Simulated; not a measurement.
Ac+, 88 electrons, occupied as [Rn] 7s2 (the NIST ground configuration).

Calculated with a radial shooting solver on a logarithmic mesh with Libxc functionals: Dirac Kohn-Sham, PBE, spin-unpolarised, spherical densities, point nucleus.

Energy parts (hartree):
part                       energy
total                 -25785.8948
kinetic                31103.4256
electron-nucleus      -66103.6099
Hartree                 9664.6345
exchange-correlation    -450.3450

Orbitals (lengths in bohr, moments of r in powers of bohr; r(max) is where P^2 peaks):
orbital,occ.,eigenvalue (hartree),r(max),<1/r>
1s1/2,2,-3928.436,0.008600,116.1
2s1/2,2,-724.6246,0.05100,29.12
2p1/2,2,-697.8124,0.03671,29.01
2p3/2,4,-578.3246,0.04527,21.93
3s1/2,2,-180.8467,0.1438,10.62
3p1/2,2,-168.7117,0.1334,10.52
3p3/2,4,-141.4261,0.1504,8.649
3d3/2,4,-122.0472,0.1160,8.552
3d5/2,6,-116.4215,0.1206,8.163
4s1/2,2,-45.12089,0.3208,4.541
4p1/2,2,-39.71817,0.3172,4.427
4p3/2,4,-32.72897,0.3507,3.785
4d3/2,4,-24.07618,0.3393,3.600
4d5/2,6,-22.78128,0.3491,3.464
4f5/2,6,-11.44380,0.3000,3.180
4f7/2,8,-11.11767,0.3043,3.129
5s1/2,2,-9.87348,0.6750,1.982
5p1/2,2,-7.84332,0.6978,1.868
5p3/2,4,-6.27625,0.7700,1.633
5d3/2,4,-3.32477,0.8440,1.402
5d5/2,6,-3.09803,0.8685,1.353
6s1/2,2,-1.74188,1.464,0.8272
6p1/2,2,-1.17727,1.610,0.7277
6p3/2,4,-0.92637,1.802,0.6347
7s1/2,2,-0.34023,3.556,0.3196

The highest occupied level is 7s1/2 at -9.258 eV. Summed over all electrons, <r^2> = 87.74 bohr^2, which gives a Langevin (diamagnetic) susceptibility term of -69.5 x 10^-6 cm^3/mol.

Timing: the calculation behind this took 0.22 s (wall time) on one thread (processor not recorded).
